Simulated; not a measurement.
Ce4+, 54 electrons, occupied as [Kr] 4d9 5s2 5p6 5d1 (not the ground configuration).

Calculated with a radial shooting solver on a logarithmic mesh with Libxc functionals: Dirac Kohn-Sham, HCTH/407, spin-unpolarised, spherical densities, point nucleus; open shells are shared between the two j in proportion to 2j + 1.

Energy parts (hartree):
| part | energy |
|---|---|
| total | -8863.1719 |
| kinetic | 9509.6012 |
| electron-nucleus | -21477.9482 |
| Hartree | 3318.4822 |
| exchange-correlation | -213.3071 |

Orbitals (lengths in bohr, moments of r in powers of bohr):
\begin{tabular}{lrrrr}
orbital & occ. & eigenvalue (hartree) & <r^2> & small-component weight \\ \hline
1s1/2 & 2 & -1480.471 & 0.0008214 & 4.61e-02 \\
2s1/2 & 2 & -239.1521 & 0.01300 & 1.00e-02 \\
2p1/2 & 2 & -226.0100 & 0.009532 & 1.00e-02 \\
2p3/2 & 4 & -209.6010 & 0.01079 & 9.44e-03 \\
3s1/2 & 2 & -53.33873 & 0.08850 & 3.07e-03 \\
3p1/2 & 2 & -47.76599 & 0.08334 & 3.01e-03 \\
3p3/2 & 4 & -44.53306 & 0.09084 & 2.85e-03 \\
3d3/2 & 4 & -34.78434 & 0.07425 & 2.73e-03 \\
3d5/2 & 6 & -34.08823 & 0.07638 & 2.68e-03 \\
4s1/2 & 2 & -12.46256 & 0.4494 & 9.67e-04 \\
4p1/2 & 2 & -10.37342 & 0.4769 & 9.04e-04 \\
4p3/2 & 4 & -9.65858 & 0.5154 & 8.52e-04 \\
4d3/2 & 3.6 & -6.20887 & 0.5976 & 7.16e-04 \\
4d5/2 & 5.4 & -6.07994 & 0.6122 & 7.03e-04 \\
5s1/2 & 2 & -3.08322 & 2.259 & 2.49e-04 \\
5p1/2 & 2 & -2.45059 & 2.685 & 2.12e-04 \\
5p3/2 & 4 & -2.32037 & 2.896 & 1.98e-04 \\
4f5/2 & 0 & -2.12377 & 0.9653 & 4.36e-04 \\
4f7/2 & 0 & -2.10698 & 0.9766 & 4.32e-04 \\
5d3/2 & 0.4 & -1.40760 & 4.575 & 1.30e-04 \\
5d5/2 & 0.6 & -1.39026 & 4.676 & 1.28e-04 \\
6s1/2 & 0 & -1.13165 & 10.12 & 6.85e-05 \\
\end{tabular}

The highest occupied level is 5d5/2 at -37.831 eV. The configuration is held as typed, so some empty levels lie below it. Summed over all electrons, <r^2> = 37.03 bohr^2, which gives a Langevin (diamagnetic) susceptibility term of -29.3 x 10^-6 cm^3/mol. The density falls to 0.001 e/bohr^3 at r = 3.44 bohr.

Run time: the run behind this took 0.18 s of wall time on one thread (processor not recorded).
